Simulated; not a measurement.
Pd+, 45 electrons, occupied as [Kr] 4d9. Method: scalar-relativistic Kohn-Sham, exchange-only B88, spin-polarised, spherical densities, point nucleus; open shells are filled with parallel spins first (spin-orbit coupling, left out, can overturn this in heavy ions); computed with a radial shooting solver on a logarithmic mesh with Libxc functionals.

X-ray form factor f0, the Fourier transform of the density (f0(0) = 45):

sin(theta)/lambda (1/angstrom),f0 (electrons)
0.05,44.343
0.1,42.540
0.15,39.991
0.2,37.120
0.25,34.246
0.3,31.559
0.4,27.045
0.5,23.683
0.6,21.207
0.8,17.689
1,14.868
1.25,11.751
1.5,9.276
2,6.446

Cost: the run behind this took 0.19 s of wall time on one thread (processor not recorded).
